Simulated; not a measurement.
Program: an electronic-structure code. Geometries: PBE0-D4/def2-TZVP. ΔE: electronic, gas phase. CCSD(T)/CBS is the MP2 limit (def2-TZVPP, def2-QZVPP) plus CCSD(T) − MP2 in def2-TZVPP, frozen cores. This one scheme is used for every species. Functionals use def2-TZVPP. B3LYP here is the variant with VWN-RPA as its local correlation; programs differ in this. HSE06 is defined as in plane-wave codes. For Ga, Ge outer-core shells are correlated without core-valence functions, which leaves a few kJ/mol of doubt a bond. Scalar relativity is left out up to krypton. One conformer a species, not always the lowest.

Reaction (cleavage of the Ge–Ga bond): `[Cl][Ga]([Cl])[GeH3]` + `O=CO` → `O=C[O][GeH3]` + `[Cl][GaH][Cl]`

`[Cl][Ga]([Cl])[GeH3]`:

```xyz
7

Cl   -1.206    0.985   -2.586
Ga   -1.096    0.312   -0.556
Cl   -3.003    0.189    0.411
Ge    0.998   -0.274    0.522
H     0.804   -0.337    2.042
H     2.060    0.773    0.166
H     1.443   -1.648    0.000
```

`O=CO`:

Z-matrix (Å, degrees):
```
C
O 1 1.194
O 1 1.335 2 125.1
H 1 1.099 2 125.1 3 -180.0
H 3 0.969 1 107.3 2 0.0
```

`O=C[O][GeH3]`:

Cartesian coordinates in Å:
```
O 1.556 -0.929 -0.181
C 0.467 -1.421 -0.049
O -0.653 -0.739 0.081
Ge -0.418 1.085 0.045
H 0.286 -2.506 -0.023
H 0.163 1.474 -1.314
H 0.465 1.485 1.227
H -1.866 1.551 0.215
```

`[Cl][GaH][Cl]`:

Z-matrix (Å, degrees):
```
Ga
Cl 1 2.128
Cl 1 2.128 2 115.1
H 1 1.545 2 122.4 3 180.0
```

CCSD(T)/CBS gives +16.1 kJ/mol.

(1) Another level gave +9.7 kJ/mol. Which?
A. ωB97X-V/def2-TZVPP
B. HSE06-D4/def2-TZVPP
C. B3LYP/def2-TZVPP
D. HF/def2-TZVPP

Largest T1 diagnostic among the species: 0.016.

## Answers

(1) A. ωB97X-V 9.7, B3LYP 18.8, HSE06-D4 26.9, HF/def2-TZVPP -1.0 kJ/mol.

Leaving LDA and LC-ωPBE aside and taking each functional with its dispersion term where it has one, the values, not all of them listed here, spread over 25.5 kJ/mol, from B97M-V to PBE-D4. From BLYP to BHLYP (50 % exact exchange), in def2-TZVPP and without D4, ΔE moves by −9.3 kJ/mol.

CCSD(T)/CBS has its own doubt, a few kJ/mol and more with outer-core shells, so smaller differences from it don't rank the levels.

Wall-clock times of runs on species here (4 to 8 atoms): PBE-D4/def2-TZVPP single point (4 runs), 0.95 to 2.7 s each on 2 to 4 threads; PBE0-D4/def2-TZVPP single point (4 runs), 1.4 to 3.7 s each on 2 to 4 threads; wB97X-V/def2-TZVPP single point (4 runs), 3 to 9.5 s each on 2 to 4 threads; PBE0-D4/def2-TZVP relaxation (4 runs), 11 to 21 s each on 2 to 4 threads; CCSD(T)/def2-TZVPP single point (4 runs), 11 to 39 s each on 2 to 4 threads; CCSD(T)/def2-QZVPP single point, 8 min on 2 threads. They ran on various AMD EPYC and Intel Xeon processors (where recorded). Some hosts were shared, and the program was a development build.
